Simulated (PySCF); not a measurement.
Someone meant to run HF/pcseg-1 (PySCF) on As, charge -1, triplet (in this run its highest filled SCF level lies above zero, so its values depend strongly on the basis, on diffuse functions most of all).

Here is a job for PySCF.
```python
from pyscf import gto, scf

mol = gto.M(
    atom='''
As    0.000000    0.000000    0.000000
''',
    basis='pcseg-1',
    charge=-1,
    spin=4,
    verbose=5,
)

mf = scf.UHF(mol)
mf.kernel()
```

It wrote (shortened):

```
PySCF version 2.14.0

[INPUT] verbose = 5
[INPUT] max_memory = 4000
[INPUT] num. atoms = 1
[INPUT] num. electrons = 34
[INPUT] charge = -1
[INPUT] spin (= nelec alpha-beta = 2S) = 4
[INPUT] symmetry False subgroup None
[INPUT] Mole.unit = angstrom
[INPUT] Symbol           X                Y                Z      unit          X                Y                Z       unit  Magmom
[...]
[INPUT] ---------------- BASIS SET ----------------
[INPUT] l, kappa, [nprim/nctr], expnt,             c_1 c_2 ...
[INPUT] As
[...]
                                15062.8           0.0140978    0    0    0    0
                                3427.76           0.0700313    0    0    0    0
                                968.153           0.244472    0    0    0    0
                                315.419            0.5    0    0    0    0
                                108.898           0.395452    0    0    0    0
                                208.617              0 -0.0798828    0    0    0
                                25.1148              0  0.5    0    0    0
                                11.3102              0 0.372555    0    0    0
                                3.93496              0 0.0432472    0    0    0
                                3.03771              0    0  0.5    0    0
                                1.24735              0    0 0.240289    0    0
                                0.276603             0    0    0    1    0
                                0.0998823            0    0    0    0    1
[...]
                                612.631           0.0243044    0    0    0
                                197.311           0.113168    0    0    0
                                73.7719           0.32585    0    0    0
                                29.8432            0.5    0    0    0
                                12.0398           0.27724    0    0    0
                                7.68772              0 0.289577    0    0
                                3.18206              0  0.5    0    0
                                1.31486              0 0.26456    0    0
                                0.393916             0    0    1    0
                                0.111712             0    0    0    1
[...]
                                39.0846           0.0867896    0
                                14.1215           0.283323    0
                                5.51628           0.495738    0
[...]
cycle= 6 E= -2233.55846204154  delta_E= -1.22e-08  |g|= 2.39e-06  |ddm|= 0.00059

  alpha mo_energy =
[-4.32173740e+02 -5.59397143e+01 -4.98207749e+01 -4.98207749e+01
 -4.98207749e+01 -7.71871247e+00 -5.58712466e+00 -5.58712466e+00
 -5.58712466e+00 -1.81584174e+00 -1.81584174e+00 -1.81584174e+00
 -1.81584174e+00 -1.81584174e+00 -5.52528508e-01 -1.05443202e-01
 -1.05443202e-01 -1.05443202e-01  3.31940908e-01  7.21967100e-01
  7.21967100e-01  7.21967100e-01  7.21967100e-01  7.21967100e-01
  8.18706649e-01  8.18706649e-01  8.18706649e-01]
  beta  mo_energy =
[-4.32160713e+02 -5.59268922e+01 -4.98093628e+01 -4.98093628e+01
 -4.98093628e+01 -7.68599445e+00 -5.56019659e+00 -5.56019659e+00
 -5.56019659e+00 -1.79811585e+00 -1.79811585e+00 -1.79811585e+00
 -1.79811585e+00 -1.79811585e+00 -2.63066089e-01  3.19769864e-01
  3.19769864e-01  3.19769864e-01  6.85427765e-01  8.60927721e-01
  8.60927721e-01  8.60927721e-01  8.60927721e-01  8.60927721e-01
  9.62478369e-01  9.62478369e-01  9.62478369e-01]
multiplicity <S^2> = 6.0005546  2S+1 = 5.0002219
E1 = -3124.309005172985  E2 = 890.7505431314376  Ecoul = 972.3982073266575  Exc = -81.64766419521993
cycle= 7 E= -2233.55846204155  delta_E= -5e-12  |g|= 2.36e-07  |ddm|= 8.08e-06

  alpha mo_energy =
[-4.32173740e+02 -5.59397144e+01 -4.98207750e+01 -4.98207750e+01
 -4.98207750e+01 -7.71871265e+00 -5.58712484e+00 -5.58712484e+00
 -5.58712484e+00 -1.81584196e+00 -1.81584196e+00 -1.81584196e+00
 -1.81584196e+00 -1.81584196e+00 -5.52528596e-01 -1.05443266e-01
 -1.05443266e-01 -1.05443266e-01  3.31940829e-01  7.21967016e-01
  7.21967016e-01  7.21967016e-01  7.21967016e-01  7.21967016e-01
  8.18706591e-01  8.18706591e-01  8.18706591e-01]
  beta  mo_energy =
[-4.32160713e+02 -5.59268923e+01 -4.98093629e+01 -4.98093629e+01
 -4.98093629e+01 -7.68599458e+00 -5.56019673e+00 -5.56019673e+00
 -5.56019673e+00 -1.79811601e+00 -1.79811601e+00 -1.79811601e+00
 -1.79811601e+00 -1.79811601e+00 -2.63066199e-01  3.19769766e-01
  3.19769766e-01  3.19769766e-01  6.85427758e-01  8.60927626e-01
  8.60927626e-01  8.60927626e-01  8.60927626e-01  8.60927626e-01
  9.62478281e-01  9.62478281e-01  9.62478281e-01]
multiplicity <S^2> = 6.0005546  2S+1 = 5.0002219
E1 = -3124.309004206521  E2 = 890.7505421649756  Ecoul = 972.3982063493941  Exc = -81.64766418441843
Extra cycle  E= -2233.55846204155  delta_E= 2.27e-12  |g|= 4.72e-08  |ddm|= 5.2e-07
converged SCF energy = -2233.55846204155  <S^2> = 6.0005546  2S+1 = 5.0002219
```

Diagnose this run.

The spin (2S) was typed as 4, a quintet; being even, like the 2 intended, it fits the 34 electrons. The run ends without an error, but with the wrong result: -2233.55846 Eh against -2233.87430 Eh for the correct input (198.2 kcal/mol). Signs: electrons (alpha, beta) 19, 15 in place of 18, 16; <S^2> 6.00 in place of 2.01. Mend: spin=2.
```diff
     charge=-1,
-    spin=4,
+    spin=2,
 )
```
